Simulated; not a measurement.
C2H9GeN⁺, that is GeH3(NHEt) with one electron fewer. The state is a doublet with charge 1. Geometry r2SCAN-D4/def2-SVP, that of the neutral singlet; atoms count from 1.

```xyz
13

Ge    1.665   -1.241   -0.637
H     2.702   -0.814   -1.686
H     2.309   -1.416    0.746
H     1.034   -2.592   -1.059
N     0.459    0.141   -0.497
C    -0.678    0.014    0.404
C    -1.351    1.360    0.636
H     0.179    0.523   -1.400
H    -1.439   -0.720    0.055
H    -0.306   -0.378    1.369
H    -0.628    2.089    1.033
H    -2.191    1.270    1.343
H    -1.754    1.765   -0.309
```

Q: Estimate the Mulliken populations from the PBE0/def2-TZVP orbitals of the program.

A: 
| atom | charge (e) | spin (α − β) |
| --- | --- | --- |
| Ge1 | 0.08 | -0.03 |
| H2 | 0.12 | 0.00 |
| H3 | 0.11 | 0.01 |
| H4 | 0.13 | 0.10 |
| N5 | -0.11 | 0.82 |
| C6 | -0.17 | -0.03 |
| C7 | -0.39 | 0.03 |
| H8 | 0.30 | -0.02 |
| H9 | 0.22 | 0.10 |
| H10 | 0.18 | 0.01 |
| H11 | 0.17 | 0.00 |
| H12 | 0.19 | 0.00 |
| H13 | 0.16 | 0.00 |
Mulliken values depend strongly on the basis.

Q: Where does the spin sit?

A: Summed by element: Ge -0.03, H 0.20, N 0.82, C 0.01, of 1 unpaired in all. Largest on single atoms: N5 0.82, H9 0.10, H4 0.10.

Q: And the Mayer bond orders between heavy atoms (over 0.3)?

A: Ge1–N5 0.83 (1.84 Å); N5–C6 1.01 (1.46 Å); C6–C7 1.01 (1.52 Å).
